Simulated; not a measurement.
Minus the highest occupied eigenvalue as an estimate of the ionisation energy, Ag40+ to Ag46+. The LB94 potential has the -1/r tail that LDA and GGA lack but no energy functional. Calculated with a radial shooting solver on a logarithmic mesh with Libxc functionals: scalar-relativistic Kohn-Sham, LB94 model potential, spin-polarised, spherical densities, finite nucleus; open shells are filled with parallel spins first (spin-orbit coupling, left out, can overturn this in heavy ions); Fermi nuclear charge, rms radius 4.5454 fm.

| species | configuration | HOMO | -e(HOMO) (eV) | <r> (bohr) | IE, NIST (eV) | kind |
|---|---|---|---|---|---|---|
| Ag40+ | [He] 2s2 2p3 | 2p up | 6221.3 | 0.112 | 6170 | semi-emp. |
| Ag41+ | [He] 2s2 2p2 | 2p up | 6426.4 | 0.111 | 6551 | semi-emp. |
| Ag42+ | [He] 2s2 2p1 | 2p up | 6630.9 | 0.109 | 6785 | semi-emp. |
| Ag43+ | [He] 2s2 | 2s | 7077.9 | 0.127 | 7082 | semi-emp. |
| Ag44+ | [He] 2s1 | 2s up | 7271.0 | 0.126 | 7271.3 | theory |
| Ag45+ | [He] | 1s | 30055 | 0.0309 | 30097.3 | theory |
| Ag46+ | 1s1 | 1s up | 30883 | 0.0306 | 30965.8 | theory |

Reference values: NIST Atomic Spectra Database (exp. = measured, semi-emp. = semi-empirical, theory = theoretical value adopted there). Open shells are spherical and high-spin; term and fine-structure splittings are not resolved.

Time and hardware: 7 timed runs behind this needed 0.01 to 0.05 s of wall time each (median 0.04 s), on one thread (processor not recorded).
